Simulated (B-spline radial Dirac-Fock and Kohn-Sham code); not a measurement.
**Energy-loss ionisation edge N4 of Md**

System: atomic mendelevium, configuration 1s2 2s2 2p6 3s2 3p6 3d10 4s2 4p6 4d10 4f14 5s2 5p6 5d10 5f13 6s2 6p6 7s2. Method: the first Born approximation with generalised oscillator strengths from a Dirac-Hartree-Slater potential (longitudinal and transverse terms; continuum final states only, so no white lines or fine structure). Computed with a B-spline atomic structure program. The edge is taken at 1099.7 eV (orbital energy of the model).

Generalised oscillator strength df/dE of the whole subshell in 10⁻³ per eV, against momentum transfer:

```csv
q (1/a₀),3 eV above,10 eV above,50 eV above,250 eV above
0.0400,0.466,0.845,1.70,1.64
0.0695,0.466,0.845,1.70,1.65
0.121,0.467,0.845,1.70,1.65
0.210,0.469,0.845,1.70,1.65
0.365,0.473,0.845,1.69,1.66
0.634,0.487,0.845,1.67,1.69
1.10,0.526,0.843,1.60,1.76
1.91,0.632,0.842,1.44,1.96
3.33,0.843,0.843,1.11,2.29
5.78,0.854,0.732,0.743,2.14
10.0,0.220,0.226,0.304,0.748
17.5,0.0430,0.0422,0.0495,0.0954
30.3,0.00111,0.00148,0.00260,0.00362
```

As q goes to zero the values tend to the optical oscillator strength. At 250 eV above the edge the largest value on this grid is at q = 3.33 per a₀; a free electron at rest would take up the loss of 1350 eV at q = 9.96 per a₀, where the Bethe ridge forms once the loss is well above the edge energy.
